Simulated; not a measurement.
Isolated molecules relaxed with PBE0-D4/def2-TZVP; ΔE leaves out vibrations. CCSD(T)/CBS is the MP2 limit (def2-TZVPP, def2-QZVPP) plus CCSD(T) − MP2 in def2-TZVPP, frozen cores. This one scheme is used for every species. DFT in def2-TZVPP. B3LYP here is the variant with VWN-RPA as its local correlation; programs differ in this. HSE06 is defined as in plane-wave codes. One conformer a species, not always the lowest.

Consider the hydrogenolysis of the Si–O bond: `CCO[SiH2]OC` + H₂ → `CO[SiH3]` + ethanol.

```tsv
level	ΔE (kJ/mol)	difference from CCSD(T)/CBS
PBE-D4	89.5	-8.2
BLYP-D4	99.1	1.4
B3LYP-D4	97.9	0.2
HSE06-D4	88.8	-8.9
B2PLYP	93.5	-4.2
PBE-QIDH	91.9	-5.8
PBE0	82.2	-15.5
BHLYP	88.6	-9.1
CAM-B3LYP	90.6	-7.1
HF/def2-SVP	69.9	-27.8
MP2/def2-SVP	89.4	-8.3
CCSD/def2-SVP	79.3	-18.4
HF/def2-TZVPP	84.0	-13.7
HF/def2-QZVPP	85.1	-12.6
SCS-MP2/def2-QZVPP	99.3	1.6
MP2/CBS(def2)	104.6	6.9
CCSD(T)/CBS	97.7	0
```

Largest T1 diagnostic among the species: 0.011.

The D4 term adds +11.8 kJ/mol with B3LYP and +7.0 kJ/mol with PBE0; it sums over pairs of atoms, weighted by their polarisabilities, and B3LYP, whose exchange is more repulsive, gets the larger term. Leaving LDA and LC-ωPBE aside and taking each functional with its dispersion term where it has one, the values spread over 10.3 kJ/mol, from HSE06-D4 to BLYP-D4. LDA lies +10.4 kJ/mol from PBE without D4. From BLYP to BHLYP (50 % exact exchange), in def2-TZVPP and without D4, ΔE moves by +4.3 kJ/mol.

CCSD(T)/CBS has its own doubt, a few kJ/mol and more with outer-core shells, so smaller differences from it don't rank the levels.

Wall times of runs on species here (2 to 16 atoms): CCSD(T)/def2-QZVPP single point, 0.15 s on 2 threads; PBE0-D4/def2-TZVP vibrational analysis (4 runs), 0.15 to 80 s each on 2 to 3 threads, plus one NVIDIA H100 GPU for one of the runs. The processor wasn't recorded. Some GPUs were shared with other jobs. The program was a development build.
